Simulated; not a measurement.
Values are calculated unless marked as measured or tabulated.
Tc II, 42 electrons, occupied as [Kr] 4d5 5p1 (not the ground configuration).

Level of theory: Dirac Kohn-Sham, XLYP, spin-unpolarised, spherical densities, finite nucleus; open shells fill j = l - 1/2 first; Fermi nuclear charge, rms radius 4.4112 fm (a radial shooting solver on a logarithmic mesh with Libxc functionals).

Energy parts (eV):
total: -116648.833
kinetic: 121173.768
electron-nucleus: -281491.164
Hartree: 47185.482
exchange-correlation: -3516.919

Orbitals (lengths in bohr, moments of r in powers of bohr; <r^-3> diverges for s and p1/2; r(max) is where P^2 peaks):
| orbital | occ. | eigenvalue (eV) | <r^-3> | r(max) | <r^2> |
|---|---|---|---|---|---|
| 1s1/2 | 2 | -20872.23 | - | 0.02228 | 0.001586 |
| 2s1/2 | 2 | -2984.495 | - | 0.1263 | 0.02631 |
| 2p1/2 | 2 | -2753.035 | - | 0.09812 | 0.01982 |
| 2p3/2 | 4 | -2634.691 | 2595 | 0.1020 | 0.02118 |
| 3s1/2 | 2 | -526.6537 | - | 0.3725 | 0.1977 |
| 3p1/2 | 2 | -437.7102 | - | 0.3594 | 0.1950 |
| 3p3/2 | 4 | -417.9241 | 439.9 | 0.3688 | 0.2050 |
| 3d3/2 | 4 | -260.4909 | 64.98 | 0.3097 | 0.1893 |
| 3d5/2 | 6 | -256.6875 | 61.80 | 0.3124 | 0.1925 |
| 4s1/2 | 2 | -81.8762 | - | 0.9488 | 1.267 |
| 4p1/2 | 2 | -55.8758 | - | 1.006 | 1.518 |
| 4p3/2 | 4 | -52.9106 | 65.99 | 1.030 | 1.600 |
| 4d3/2 | 4 | -15.1730 | 5.259 | 1.261 | 3.301 |
| 4d5/2 | 1 | -14.8744 | 4.954 | 1.272 | 3.376 |
| 5s1/2 | 0 | -12.1479 | - | 2.598 | 10.21 |
| 5p1/2 | 1 | -7.6668 | - | 3.163 | 15.85 |
| 5p3/2 | 0 | -7.4279 | 5.331 | 3.247 | 16.64 |

The highest occupied level is 5p1/2 at -7.667 eV. The configuration is held as typed, so some empty levels lie below it. The electron density at the nucleus is 1.002e+05 e/bohr^3. The density falls to 0.001 e/bohr^3 at r = 4.47 bohr. Summed over all electrons, <r^2> = 48.10 bohr^2, which gives a Langevin (diamagnetic) susceptibility term of -38.1 x 10^-6 cm^3/mol.

The calculation behind this took 0.18 s (wall time) on one thread of Arm Neoverse N1. The host was shared with other jobs.
